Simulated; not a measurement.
Calculated with an electronic-structure code (gas phase, PBE0-D4/def2-TZVP geometries, no zero-point term in ΔE). CCSD(T)/CBS adds triple-zeta CCSD(T) − MP2 to the extrapolated MP2 energy (def2 sets, frozen cores). DFT in def2-TZVPP. B3LYP here is the variant with VWN-RPA as its local correlation; programs differ in this. For Ga outer-core shells are correlated without core-valence functions, which leaves a few kJ/mol of doubt a bond. Scalar relativity is left out up to krypton. Each species was taken in one conformer, which may not be the lowest.

Reaction (formal exchange of groups at the Si–Ga bond): `C[SiH](O)[GaH2]` + silanol → `C[SiH](O)[SiH2]O` + `[GaH3]`

```json
{"level": "PBE-D4", "ΔE (kJ/mol)": "8.2", "difference from CCSD(T)/CBS": "-8.0"}
{"level": "r2SCAN-D4", "ΔE (kJ/mol)": "8.7", "difference from CCSD(T)/CBS": "-7.5"}
{"level": "PBE0-D4", "ΔE (kJ/mol)": "9.5", "difference from CCSD(T)/CBS": "-6.7"}
{"level": "B3LYP-D4", "ΔE (kJ/mol)": "12.7", "difference from CCSD(T)/CBS": "-3.5"}
{"level": "ωB97X-V", "ΔE (kJ/mol)": "9.2", "difference from CCSD(T)/CBS": "-7.0"}
{"level": "ωB97M-V", "ΔE (kJ/mol)": "12.5", "difference from CCSD(T)/CBS": "-3.7"}
{"level": "B2PLYP", "ΔE (kJ/mol)": "15.9", "difference from CCSD(T)/CBS": "-0.3"}
{"level": "PBE", "ΔE (kJ/mol)": "10.4", "difference from CCSD(T)/CBS": "-5.8"}
{"level": "r2SCAN", "ΔE (kJ/mol)": "9.5", "difference from CCSD(T)/CBS": "-6.7"}
{"level": "PBE0", "ΔE (kJ/mol)": "11.4", "difference from CCSD(T)/CBS": "-4.8"}
{"level": "B3LYP", "ΔE (kJ/mol)": "16.1", "difference from CCSD(T)/CBS": "-0.1"}
{"level": "HF/def2-TZVPP", "ΔE (kJ/mol)": "18.5", "difference from CCSD(T)/CBS": "2.3"}
{"level": "MP2/def2-TZVPP", "ΔE (kJ/mol)": "17.1", "difference from CCSD(T)/CBS": "0.9"}
{"level": "SCS-MP2/def2-TZVPP", "ΔE (kJ/mol)": "18.1", "difference from CCSD(T)/CBS": "1.9"}
{"level": "CCSD/def2-TZVPP", "ΔE (kJ/mol)": "16.4", "difference from CCSD(T)/CBS": "0.2"}
{"level": "CCSD(T)/def2-TZVPP", "ΔE (kJ/mol)": "15.3", "difference from CCSD(T)/CBS": "-0.9"}
{"level": "HF/def2-QZVPP", "ΔE (kJ/mol)": "18.1", "difference from CCSD(T)/CBS": "1.9"}
{"level": "MP2/def2-QZVPP", "ΔE (kJ/mol)": "17.5", "difference from CCSD(T)/CBS": "1.3"}
{"level": "SCS-MP2/def2-QZVPP", "ΔE (kJ/mol)": "18.0", "difference from CCSD(T)/CBS": "1.8"}
{"level": "HF/CBS(def2)", "ΔE (kJ/mol)": "18.0", "difference from CCSD(T)/CBS": "1.8"}
{"level": "MP2/CBS(def2)", "ΔE (kJ/mol)": "18.0", "difference from CCSD(T)/CBS": "1.8"}
{"level": "CCSD/CBS(def2)", "ΔE (kJ/mol)": "17.3", "difference from CCSD(T)/CBS": "1.1"}
{"level": "CCSD(T)/CBS", "ΔE (kJ/mol)": "16.2", "difference from CCSD(T)/CBS": "0"}
```

Largest T1 diagnostic among the species: 0.013.

The D4 term adds −3.4 kJ/mol with B3LYP and −2.0 kJ/mol with PBE0; it sums over pairs of atoms, weighted by their polarisabilities, and B3LYP, whose exchange is more repulsive, gets the larger term.

CCSD(T)/CBS has its own doubt, a few kJ/mol and more with outer-core shells, so smaller differences from it don't rank the levels.

Wall times of runs on species here (4 to 13 atoms): PBE-D4/def2-TZVPP single point (4 runs), 0.8 to 4.9 s each on 2 to 4 threads; B97M-V/def2-TZVPP single point (3 runs), 2.4 to 20 s each on 2 threads; B3LYP-D4/def2-TZVPP single point (4 runs), 1.1 to 11 s each on 2 to 4 threads; PBE0-D4/def2-TZVP vibrational analysis (3 runs), 14 s to 4.6 min each on 2 threads; CCSD(T)/def2-QZVPP single point, 29 s on 2 threads; CCSD(T)/def2-TZVPP single point (4 runs), 2.8 s to 12 min each on 2 to 4 threads. They ran on Arm Neoverse V1 or Arm Neoverse V2 (where recorded). Some hosts were shared with other jobs. The program was a development build.
